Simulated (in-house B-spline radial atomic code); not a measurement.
Radial electron density of the berkelium ion Bk⁷⁺, [Kr] (4d3/2)4 (4d5/2)5 4f14 5s2 5p6 5d10 5f5 6s2 6p6. Computed with an all-electron radial atomic-structure program (B-spline basis): Dirac-Hartree-Fock, average of the jj configuration, Fermi nucleus of rms radius 5.81532 fm.

Columns: r (bohr), 4πr²n(r) (electrons per bohr), bar.

```
0.000256    4.783 #
0.000317     6.54 ##
0.000394    8.911 ##
0.000489    12.02 ###
0.000606    16.07 ####
0.000752    21.34 #####
0.000934    28.13 #######
 0.00116    36.72 #########
 0.00144    47.35 ###########
 0.00178    59.93 ##############
 0.00221    74.95 #################
 0.00275    92.03 #####################
 0.00341    109.8 ##########################
 0.00423    127.2 ##############################
 0.00524      142 #################################
 0.00651    152.1 ###################################
 0.00807    155.3 ####################################
    0.01    151.5 ###################################
  0.0124      143 #################################
  0.0154    135.8 ################################
  0.0191    137.3 ################################
  0.0237    151.7 ###################################
  0.0295    174.1 ########################################
  0.0366    189.4 ############################################
  0.0454    184.5 ###########################################
  0.0563    164.2 ######################################
  0.0698    153.6 ####################################
  0.0866    168.9 #######################################
   0.107    186.6 ###########################################
   0.133    169.8 #######################################
   0.165    130.7 ##############################
   0.205    120.6 ############################
   0.255      136 ################################
   0.316      121 ############################
   0.392    76.77 ##################
   0.487    50.83 ############
   0.604    46.91 ###########
   0.749    38.74 #########
    0.93    25.76 ######
    1.15    17.15 ####
    1.43    10.83 ###
    1.78    4.983 #
     2.2     1.46 
    2.73   0.2281 
    3.39   0.0167 
    4.21 0.0004837 
    5.22 4.66e-06
```

On this grid the curve has 4 maxima, near 0.00807, 0.0366, 0.107, 0.255 bohr.

The 5f7/2 radial function P(r) = rR(r), positive near the nucleus, with its small component Q(r) (sign convention: Q ≈ (P' + κP/r)/2c):

```
r (bohr)         P           Q
  0.0191  0.001925  -0.0001604
  0.0295  0.008481  -0.0006877
  0.0454   0.03298   -0.002579
  0.0698    0.1087   -0.008131
   0.107    0.2818    -0.02004
   0.165    0.5237    -0.03564
   0.255    0.5435    -0.03894
   0.392  -0.01172    -0.01741
   0.604   -0.8508     0.01125
    0.93    -1.091     0.01891
    1.43   -0.6368     0.00988
     2.2   -0.1715    0.002316
    3.39  -0.01502    0.000184
```

Cost: the calculation behind this took 1.7 s of wall time on one thread (processor not recorded).
